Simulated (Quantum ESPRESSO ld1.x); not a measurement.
Results of a calculation; reference values are marked as such.
These are the eigenvalues of the occupied orbitals of an atom or ion with whole-number occupations (eV). Code: ld1.x of Quantum ESPRESSO 7.5. Model: Dirac Kohn-Sham, revPBE, spin-unpolarised, spherical densities, point nucleus.

1s1/2: -105304
2s1/2: -20367.4
2p1/2: -19654.0
2p3/2: -16576.2
3s1/2: -5988.61
3p1/2: -5667.71
3p3/2: -4961.96
3d3/2: -4450.30
3d5/2: -4303.81
4s1/2: -2326.44
4p1/2: -2183.56
4p3/2: -1985.56
4d3/2: -1757.65
4d5/2: -1718.73
4f5/2: -1429.32
4f7/2: -1418.47

Which element is it, and in what charge state? The configuration may be excited. Open shells, if any, are shared by 2j + 1.

Answer. Z = 88, radium, charge +35: Ra35+ in [Kr] 4d10 4f7. The list shows which subshells hold electrons but not how many an open one holds; the 1s level, -3869.8 hartree, gives Z - s = 88.0 by -(Z - s)^2/2, which with screening and relativity narrows Z to a few neighbours, and the depths of the outer levels then fix element, charge and occupations together.

Timing: the run behind this took 0.93 s of wall time on one thread (processor not recorded).
